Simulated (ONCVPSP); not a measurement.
# Logarithmic derivatives: barium (Ba), ONCV

* Element: barium (Ba)
* Generator: ONCVPSP 4.0.1
* Type: optimised norm-conserving Vanderbilt (ONCV)
* Functional: PBEsol
* Relativity: fully relativistic
* Frozen core: [Kr] 4d10
* Valence charge: 10
* Reference configuration: 5s2 5p6 6s2
* Partial waves: 5s+6s: rc 2.35 bohr, ncon 4, nbas 9, qcut 4.8 1/bohr, 2 projectors; 5p: rc 2.70 bohr, ncon 3, nbas 8, qcut 5.3 1/bohr, 1 projector; d scattering state at 0.1 Ha: rc 2.45 bohr, ncon 4, nbas 9, qcut 4.4 1/bohr, 2 projectors, debl 0.4 Ha
* Local potential: polynomial inside 1.75 bohr (lpopt 5, dvloc0 0 Ha)
* Core correction: Teter function fitted to the true core (icmod 2), fcfact 0.55

Open shells are filled in proportion to 2j + 1.

In the d channel the program set the typed energies aside and used 0.050, 0.450 Ha (j = l + 1/2; the other j can differ).

The phase is arctan(r·R′/R) of the radial function R(r), unwrapped; energies in Ha, scanned from -3 to 5 Ha. A pole is an energy at which the radial function vanishes at the test radius. The pseudo phase is shifted by a multiple of π to meet the all-electron one at the reference energy, and phase errors are pseudo minus all-electron; the curves can meet again beyond the range given. Levels narrower than the energy grid can be missing from the lists of poles.

```
channel  radius (bohr)  reference energy (Ha)  poles, all-electron      poles, pseudo  unbroken range about the reference energy with phases within 0.05 rad  phase error 1 Ha above the reference energy (rad)
      s           2.39                  -0.12          -0.88, 3.93  -0.88, 2.32, 4.09                                                              below 2.1                                             -0.010
   p3/2           2.74                  -0.66          -0.37, 3.13  -0.37, 1.60, 4.50                                                              below 0.2                                             -0.090
   p1/2           2.74                  -0.74          -0.49, 2.94  -0.49, 1.62, 4.50                                                              below 0.1                                             -0.092
   d5/2           2.49                   0.05                 1.05         1.05, 4.54                                                              below 2.3                                             -0.000
   d3/2           2.49                   0.05                 1.01         1.01, 4.52                                                              below 2.3                                             -0.000
```

Note: no bound ghost flagged; GHOST(+) flagged for s at 66.3 eV.

Phases in the s channel:

| E (Ha) | all-electron | pseudo |
| --- | --- | --- |
| -2.98 | 1.290 | 1.290 |
| -2.76 | 1.262 | 1.262 |
| -2.54 | 1.223 | 1.223 |
| -2.32 | 1.164 | 1.164 |
| -2.10 | 1.065 | 1.065 |
| -1.88 | 0.859 | 0.859 |
| -1.66 | 0.265 | 0.264 |
| -1.44 | -0.845 | -0.845 |
| -1.22 | -1.325 | -1.325 |
| -1.00 | -1.509 | -1.509 |
| -0.78 | -1.610 | -1.610 |
| -0.56 | -1.682 | -1.682 |
| -0.34 | -1.745 | -1.745 |
| -0.12 | -1.810 | -1.810 |
| 0.10 | -1.888 | -1.888 |
| 0.32 | -1.995 | -1.995 |
| 0.54 | -2.164 | -2.165 |
| 0.76 | -2.471 | -2.476 |
| 0.98 | -3.036 | -3.052 |
| 1.20 | -3.685 | -3.709 |
| 1.42 | -4.079 | -4.101 |
| 1.64 | -4.284 | -4.307 |
| 1.86 | -4.403 | -4.431 |
| 2.08 | -4.479 | -4.522 |
| 2.30 | -4.533 | -4.667 |
| 2.52 | -4.573 | -7.612 |
| 2.74 | -4.605 | -7.709 |
| 2.96 | -4.631 | -7.749 |
| 3.18 | -4.653 | -7.777 |
| 3.40 | -4.672 | -7.799 |
| 3.62 | -4.690 | -7.818 |
| 3.84 | -4.706 | -7.835 |
| 4.06 | -4.722 | -7.852 |
| 4.28 | -4.737 | -7.867 |
| 4.50 | -4.753 | -7.883 |
| 4.72 | -4.769 | -7.899 |
| 4.94 | -4.786 | -7.915 |

Time and hardware: the ONCVPSP run behind this needed 7.8 s of wall time on one thread (processor not recorded).
